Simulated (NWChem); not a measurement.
System: C$_{2}$H$_{4}$O$_{2}$; SMILES C1OCO1

The following NWChem deck was run.

```
start job
memory heap 200 mb stack 900 mb global 1100 mb
geometry units angstroms
  C      0.953217     0.190698     0.018332
  O      0.003056    -0.113153     1.018155
  C     -0.953217    -0.190698    -0.018332
  O     -0.003056     0.113153    -1.018155
  H      1.745817    -0.565266    -0.068062
  H      1.390349     1.192680     0.128375
  H     -1.745817     0.565266     0.068062
  H     -1.390349    -1.192680    -0.128375
end
basis spherical
  * library def2-svp
end
dft
  xc pbe0
  iterations 150
end
driver
  maxiter 120
end
task dft optimize
task dft freq
```

The level has its own optimisation; frequencies are unscaled.

Task: What results follow from this input? (PBE0/def2-SVP.) Quantities: r C–O (Å); r C–H (Å); highest harmonic frequency (cm⁻¹); lowest (cm⁻¹); zero-point energy (kcal/mol).

Result: 
```
Quantity                           Result
---------------------------------  ------
r C–O (Å)                           1.410
r C–H (Å)                           1.109
highest harmonic frequency (cm⁻¹)    3053
lowest (cm⁻¹)                         173
zero-point energy (kcal/mol)         40.0
```
